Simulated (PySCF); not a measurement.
# Po⁷⁷⁺: ionisation energy

Po⁷⁷⁺ [He] 2s2 2p3 (4S) → Po⁷⁸⁺ [He] 2s2 2p2 (3P), as a difference of total energies. Calculation: PySCF 2.14, in an even-tempered Gaussian basis (18 s from 62 bohr⁻², ratio 2.2; 13 p from 80 bohr⁻², ratio 2.2; 5 d from 290 bohr⁻², ratio 2.4; 5 f from 440 bohr⁻², ratio 2.4; 4 g from 660 bohr⁻², ratio 2.4); scalar relativity by spin-free X2C-1e. Correlated levels: nothing frozen; virtual orbitals above 40 to 60 times the deepest correlated orbital energy dropped. The calculations carry no spin-orbit coupling.

| method | ionisation energy (eV) |
| --- | --- |
| UHF | 22723.3 |
| LDA | 22712.8 |
| PBE | 22716.0 |
| PBE0 | 22718.2 |
| r2SCAN | 22724.0 |
| BLYP | 22717.9 |
| BHandHLYP | 22721.2 |
| MP2 (all electrons) | 22723.8 |
| SCS-MP2 (all electrons) | 22723.3 |

Spin-orbit coupling is strong in these open shells (close to jj coupling). The scalar numbers leave it out and a first-order estimate fails, so it can dominate the gap to the real levels.

For this ion Breit and QED terms and the two-electron picture change, all absent here, outweigh the differences among the correlated methods.

For comparison: 21860 ± 120 eV (theoretical estimate listed by NIST; NIST Atomic Spectra Database, ionization energies).
